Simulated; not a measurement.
Species: the rhenium ion Re9+. Configuration: [Kr] 4d10 4f14 5s1 5p5 (not the ground configuration).

Method: scalar-relativistic Kohn-Sham, LDA (Slater exchange, Perdew-Wang correlation), spin-polarised, spherical densities, finite nucleus; open shells are filled with parallel spins first (spin-orbit coupling, left out, can overturn this in heavy ions); Fermi nuclear charge, rms radius 5.3698 fm; computed with a radial shooting solver on a logarithmic mesh with Libxc functionals.

Energy parts (Ry):
part                       energy
total                 -33311.6645
kinetic                36791.5462
electron-nucleus      -81764.2272
Hartree                12292.5726
exchange-correlation    -631.5560

Orbitals (lengths in bohr, moments of r in powers of bohr; <r^-3> diverges for s and p1/2; r(max) is where P^2 peaks):
\begin{tabular}{lrrrrr}
orbital & occ. & eigenvalue (Ry) & r(max) & <r^2> & <r^-3> \\ \hline
1s up & 1 & -5271.634 & 0.01125 & 0.0004486 & - \\
1s down & 1 & -5271.608 & 0.01125 & 0.0004486 & - \\
2s up & 1 & -923.0281 & 0.06458 & 0.006884 & - \\
2s down & 1 & -923.0133 & 0.06458 & 0.006884 & - \\
2p up & 3 & -807.4549 & 0.05303 & 0.005710 & 20780 \\
2p down & 3 & -807.4380 & 0.05304 & 0.005710 & 20780 \\
3s up & 1 & -221.7679 & 0.1821 & 0.04464 & - \\
3s down & 1 & -221.7527 & 0.1821 & 0.04464 & - \\
3p up & 3 & -187.6712 & 0.1804 & 0.04543 & 4660 \\
3p down & 3 & -187.6553 & 0.1804 & 0.04543 & 4660 \\
3d up & 5 & -148.8918 & 0.1468 & 0.03764 & 595.6 \\
3d down & 5 & -148.8763 & 0.1468 & 0.03764 & 595.6 \\
4s up & 1 & -54.55472 & 0.4127 & 0.2193 & - \\
4s down & 1 & -54.52717 & 0.4127 & 0.2192 & - \\
4p up & 3 & -43.35769 & 0.4330 & 0.2498 & 1094 \\
4p down & 3 & -43.32629 & 0.4330 & 0.2494 & 1094 \\
4d up & 5 & -29.28346 & 0.4430 & 0.2885 & 120.2 \\
4d down & 5 & -29.24382 & 0.4430 & 0.2877 & 120.4 \\
5s up & 1 & -16.32485 & 0.9199 & 1.088 & - \\
5s down & 0 & -16.15843 & 0.9185 & 1.088 & - \\
4f up & 7 & -13.59299 & 0.4149 & 0.3887 & 21.54 \\
4f down & 7 & -13.53398 & 0.4145 & 0.3846 & 21.70 \\
5p up & 3 & -13.21282 & 1.019 & 1.355 & 205.1 \\
5p down & 2 & -13.04754 & 1.018 & 1.361 & 204.5 \\
\end{tabular}

The highest occupied level is 5p down at -177.52 eV. The configuration is held as typed, so some empty levels lie below it. The spin density at the nucleus is 1074 e/bohr^3 (1s 2, 2s 1, 3s 1, 4s -1, 5s 1072). The density falls to 0.001 e/bohr^3 at r = 2.36 bohr. Summed over all electrons, <r^2> = 18.89 bohr^2, which gives a Langevin (diamagnetic) susceptibility term of -15 x 10^-6 cm^3/mol. The electron density at the nucleus is 1.641e+06 e/bohr^3 (large components only).

Cost: the run behind this took 0.34 s (wall time) on one thread (processor not recorded).
